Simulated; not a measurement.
Coulomb parameter of the 5f shell of the berkelium ion Bk2+ in the model configuration [Rn] 5f8 7s1, as a second difference U = [E(n + 0.5) + E(n - 0.5) - 2 E(n)] / (0.5)^2 with all orbitals relaxed. "Bare": the charge of the atom changes with n. "Screened": the 7s shell takes up the change at fixed total charge, which measures U(5f,5f) + U(7s,7s) - 2 U(5f,7s). Calculated with a radial shooting solver on a logarithmic mesh with Libxc functionals: scalar-relativistic Kohn-Sham, r2SCAN, spin-unpolarised, spherical densities, finite nucleus; meta-GGA in the generalised Kohn-Sham scheme; Fermi nuclear charge, rms radius 5.82 fm (estimated from 0.836 A^(1/3) + 0.57 fm).

| case | configuration | E - E(n) (eV) |
|---|---|---|
| start | [Rn] 5f8 7s1 | 0.000 |
| bare +0.5 | [Rn] 5f8.5 7s1 | -9.911 |
| bare -0.5 | [Rn] 5f7.5 7s1 | 13.449 |
| screened +0.5 | [Rn] 5f8.5 7s0.5 | -2.881 |
| screened -0.5 | [Rn] 5f7.5 7s1.5 | 3.851 |

U(bare) = 14.151 eV, U(screened by 7s) = 3.883 eV, against the Slater integral F0(5f,5f) = 21.299 eV with frozen orbitals.

Timing: 5 timed runs behind this took 0.2 to 0.23 s of wall time each (median 0.23 s), on one thread (processor not recorded).
